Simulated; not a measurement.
Species: S2+. Configuration: [Ne] 3s2 3p1.5 3d0.5 (fractional occupations, a model configuration).

All-electron calculation, scalar-relativistic Kohn-Sham, Wu-Cohen GGA, spin-polarised, spherical densities, finite nucleus; open shells are filled with parallel spins first; Fermi nuclear charge, rms radius 3.2611 fm. Program: a radial shooting solver on a logarithmic mesh with Libxc functionals.

Energy parts (Ry):
| part | energy |
|---|---|
| total | -794.60056 |
| kinetic | 797.74859 |
| electron-nucleus | -1869.34309 |
| Hartree | 325.97193 |
| exchange-correlation | -48.97799 |

Orbitals (lengths in bohr, moments of r in powers of bohr; <r^-3> diverges for s and p1/2):
| orbital | occ. | eigenvalue (Ry) | <r^4> | <r^-3> |
|---|---|---|---|---|
| 1s up | 1 | -178.8226 | 0.0004133 | - |
| 1s down | 1 | -178.8027 | 0.0004131 | - |
| 2s up | 1 | -17.54087 | 0.1354 | - |
| 2s down | 1 | -17.51463 | 0.1344 | - |
| 2p up | 3 | -13.51880 | 0.1284 | 81.82 |
| 2p down | 3 | -13.48671 | 0.1270 | 81.86 |
| 3s up | 1 | -3.02637 | 12.52 | - |
| 3s down | 1 | -2.83734 | 12.79 | - |
| 3p up | 1.5 | -2.18206 | 20.56 | 7.743 |
| 3p down | 0 | -1.99588 | 21.89 | 7.727 |
| 3d up | 0.5 | -1.05904 | 74.49 | 0.3851 |
| 4s up | 0 | -0.90608 | 434.6 | - |
| 3d down | 0 | -0.89935 | 94.99 | 0.3611 |
| 4p up | 0 | -0.70097 | 779.2 | 1.473 |

The highest occupied level is 3d up at -14.409 eV. The configuration is held as typed, so some empty levels lie below it. The spin density at the nucleus is -0.3372 e/bohr^3 (1s -0.1747, 2s -0.0404, 3s -0.1220). The electron density at the nucleus is 2955 e/bohr^3 (large components only). The density falls to 0.001 e/bohr^3 at r = 3.51 bohr. Spin moment in Bohr magnetons: 2.

The run behind this took 0.1 s of wall time on one thread (processor not recorded).
